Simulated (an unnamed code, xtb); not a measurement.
**Relative energy of two structures of C2HLiO**

We compare a, a singlet given by its coordinates, with b, a singlet given by its coordinates. Both are isolated molecules in the gas phase, relaxed with B3LYP/6-31G*.

a (Å):

```xyz
5

C     0.0000    0.0000   -0.1366
C     0.0000    0.0000   -1.3528
Li    0.0000    0.0000    2.7682
O     0.0000    0.0000    1.1361
H     0.0000    0.0000   -2.4149
```

Close contacts (Å): C1–C2 1.22, C1–O4 1.27, Li3–O4 1.63, C2–H5 1.06.

b (Å):

```xyz
5

C     0.6871   -0.5499   -0.6608
C    -0.5141   -0.2374   -0.4696
Li    1.0674    0.7037    0.7492
O     1.9198   -0.5269   -0.4831
H    -1.5365   -0.3775   -0.7496
```

Close contacts (Å): C1–C2 1.26, C1–Li3 1.92, C1–O4 1.25, C2–Li3 2.21, Li3–O4 1.94, C2–H5 1.07.

Which of the two would you expect CCSD(T)/def2-TZVPP electronic energies to favour?

Structure b; the calculation gives E(b) − E(a) = −17.4 kJ/mol.

The same difference at several levels:

```tsv
level	geometry	E(b) − E(a) (kJ/mol)	departure from the last row (kJ/mol)	job, with rough time for the two
B3LYP/6-31G*	B3LYP/6-31G*	−20.0	−2.7	optimisation, 76 s
HF/def2-TZVPP	B3LYP/6-31G*	+8.3	+25.6	part of the CCSD(T) run
MP2/def2-TZVPP	B3LYP/6-31G*	−18.7	−1.4	part of the CCSD(T) run
CCSD(T)/def2-TZVPP	B3LYP/6-31G*	−17.4		single point, 53 s
```

HF/def2-TZVPP puts the two in the other order. The largest departure from CCSD(T)/def2-TZVPP is that of HF/def2-TZVPP, 25.6 kJ/mol. Levels run at GFN2-xTB geometries aren't shown.

With harmonic frequencies from B3LYP/6-31G* (ideal gas, rigid rotor, one conformer each, 200 K, 1 atm): the zero-point term adds −1.3 kJ/mol; ΔH is −19.3 and ΔG −21.3 kJ/mol.

The correlated steps freeze 3 core orbitals; the last core shell of Li is correlated, in a basis made for valence electrons. Run with the unnamed code; the last row on 1 thread of AMD EPYC (Zen 3) on a shared host.

Hardware: 12 timed runs behind this (inputs of 5 atoms), on one thread of AMD EPYC (Zen 3). The machines were shared with other jobs. The unnamed code was a development build.
